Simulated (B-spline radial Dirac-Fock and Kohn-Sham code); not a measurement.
## Db⁷²⁺: scattering cross sections and density moments

System: dubnium as Db⁷²⁺ in the configuration 1s2 2s2 2p6 3s2 3p6 3d10 4s2 4p3 (predicted ground configuration).

These are calculated numbers from a B-spline atomic structure program; the model is relativistic Hartree-Fock (Dirac-Fock) wave functions, averaged over the configuration.

| Item | Value |
| --- | --- |
| Sum of ⟨r⟩ | 3.700 bohr |
| Sum of ⟨r²⟩ | 0.6437 bohr² |
| Sum of ⟨1/r⟩ | 834.08 per bohr |
| Langevin diamagnetic susceptibility | -0.510 × 10⁻⁶ cm³/mol |
| Lamb shielding (α²/3)Σ⟨1/r⟩ | 14810 ppm |

Coherent scattering is the Thomson cross section weighted by f₀², without anomalous dispersion; incoherent scattering is Klein-Nishina weighted by S. The Lamb formula is the non-relativistic shielding expression. Electron correlation is left out. A dash stands where the photon energy is too low for the impulse approximation behind that column.

| hν (keV) | coherent (b) | incoherent (b) | incoherent per electron (b) |
| --- | --- | --- | --- |
| 1 | 723.8 | – | – |
| 8.0478 | 683.1 | – | – |
| 10 | 662.6 | – | – |
| 17.4793 | 564.7 | – | – |
| 30 | 401.7 | 4.353 | 0.132 |
| 50 | 237.5 | 6.698 | 0.203 |
| 200 | 30.72 | 10.30 | 0.312 |
| 1000 | 1.723 | 6.689 | 0.203 |

Incoherent scattering overtakes coherent scattering between 200 and 1000 keV.
